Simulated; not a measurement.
Program: an electronic-structure code. Geometries: PBE0-D4/def2-TZVP. ΔE: electronic, gas phase. CCSD(T)/CBS adds triple-zeta CCSD(T) − MP2 to the extrapolated MP2 energy (def2 sets, frozen cores). This one scheme is used for every species. For Se outer-core shells are correlated without core-valence functions, which leaves a few kJ/mol of doubt a bond. Scalar relativity is left out up to krypton. Each species was taken in one conformer, which may not be the lowest.

Reaction (ligand exchange at a B–N bond): `NBCF` + `C[SeH]` → `C[Se]BCF` + NH₃

`NBCF`:

```xyz
9

N    -1.198    0.384   -0.645
B    -0.481   -0.144    0.413
C     1.086   -0.230    0.319
F     1.575    0.269   -0.892
H    -2.198    0.472   -0.658
H    -0.736    0.717   -1.476
H    -1.047   -0.536    1.394
H     1.565    0.335    1.129
H     1.434   -1.267    0.416
```

`C[SeH]`:

Cartesian coordinates in Å:
```
C 0.134 -0.422 -0.319
Se 0.469 1.230 0.658
H -0.163 -1.216 0.362
H 1.078 -0.688 -0.792
H -0.621 -0.267 -1.086
H -0.897 1.362 1.178
```

`C[Se]BCF`:

```xyz
11

C    -2.235   -0.637   -0.131
Se   -0.856    0.150    1.002
B     0.639    0.142   -0.173
C     2.035    0.639    0.342
F     2.967    0.751   -0.683
H    -3.098    0.027   -0.134
H    -2.515   -1.606    0.275
H    -1.841   -0.748   -1.138
H     0.493   -0.260   -1.287
H     1.976    1.611    0.846
H     2.436   -0.069    1.081
```

NH₃:

Cartesian coordinates in Å:
```
N -0.191 -0.110 0.176
H -0.490 0.785 -0.190
H 0.700 0.038 0.633
H -0.019 -0.713 -0.619
```

```
   species  CCSD/def2-TZVPP energy (Eh)
    `NBCF`                   -220.25096
  `C[SeH]`                  -2440.53519
`C[Se]BCF`                  -2604.29405
       NH₃                    -56.46834
```

Work out ΔE.

ΔE = (-2604.29405) + (-56.46834) − (-220.25096) − (-2440.53519) = 0.02376 Eh = +62.4 kJ/mol. CCSD(T)/CBS gives +56.5 kJ/mol.

Largest T1 diagnostic among the species: 0.012.

The D4 term adds −4.7 kJ/mol with B3LYP and −2.7 kJ/mol with PBE0; it sums over pairs of atoms, weighted by their polarisabilities, and B3LYP, whose exchange is more repulsive, gets the larger term. In def2-TZVPP, CCSD(T) changes the Hartree–Fock value by −17.0 kJ/mol (the triples alone add −3.5 kJ/mol) and MP2 changes it by −20.6 kJ/mol.

B3LYP here is the variant with VWN-RPA as its local correlation; programs differ in this.

Wall-clock times of runs on species here (4 to 11 atoms): PBE0-D4/def2-TZVPP single point (4 runs), 0.46 to 3.3 s each on 2 to 4 threads; PBE0-D4/def2-TZVP relaxation (4 runs), 2.4 to 46 s each on 2 to 4 threads; PBE0-D4/def2-TZVP vibrational analysis (3 runs), 7.5 s to 1.7 min each on 2 threads; CCSD(T)/def2-TZVPP single point (4 runs), 1.6 s to 4.4 min each on 2 to 4 threads. They ran on AMD EPYC 7R13 or Arm Neoverse V1 (where recorded). Some hosts were shared with other jobs. The program was a development build.
